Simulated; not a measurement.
One change: `F/C=[CH]/[AlH2]` becomes `F/C=[CH]\[GeH2][F]`.

PBE0-D4/def2-TZVP geometries, multiplicity 1. Each molecule was computed in one conformer, which needn't be the lowest.

Scalar relativity is left out up to krypton.

```csv
property,`F/C=[CH]/[AlH2]`
size of the dipole moment (PBE/def2-TZVPP) / D,0.28
HOMO energy (ωB97M-V/def2-TZVPP) / eV,-10.24
HOMO–LUMO gap (B3LYP/def2-TZVPP) / eV,5.89
HOMO energy (PBE/def2-TZVPP) / eV,-6.84
LUMO energy (PBE/def2-TZVPP) / eV,-2.46
HOMO energy (PBE0/def2-TZVPP) / eV,-8.01
```

Task: Give the same properties after the change, and the shifts. (Best estimate.)

Result: The calculation gave: 
```csv
property,`F/C=[CH]\[GeH2][F]`,shift
size of the dipole moment (PBE/def2-TZVPP) / D,1.96,1.68
HOMO energy (ωB97M-V/def2-TZVPP) / eV,-10.35,-0.11
HOMO–LUMO gap (B3LYP/def2-TZVPP) / eV,7.08,1.19
HOMO energy (PBE/def2-TZVPP) / eV,-6.86,-0.02
LUMO energy (PBE/def2-TZVPP) / eV,-1.53,0.93
HOMO energy (PBE0/def2-TZVPP) / eV,-8.11,-0.10
```

With PBE0 the HOMO falls by 0.10 eV and the LUMO rises by 1.11 eV, so the gap widens by about 1.21 eV. PBE moves the HOMO by -0.02 eV and ωB97M-V by -0.11 eV. Dipoles are sizes alone; their direction can turn.

B3LYP here is the variant with VWN-RPA as its local correlation; programs differ in this.

Positive LUMOs are unbound, so they and the gaps depend on the basis.

Wall times of runs on species here (8 to 9 atoms): PBE0-D4/def2-TZVPP single point (2 runs), 3.3 to 4.3 s each on 2 to 4 threads; B97M-V/def2-TZVPP single point, 14 s on 2 threads; PBE0-D4/def2-TZVP relaxation (2 runs), 37 s to 3.6 min each on 2 to 4 threads; PBE0-D4/def2-TZVP vibrational analysis, 2.6 min on 2 threads. They ran on Arm Neoverse N1 or Arm Neoverse V1. The hosts were shared, so the times are rough. The program was a development build.
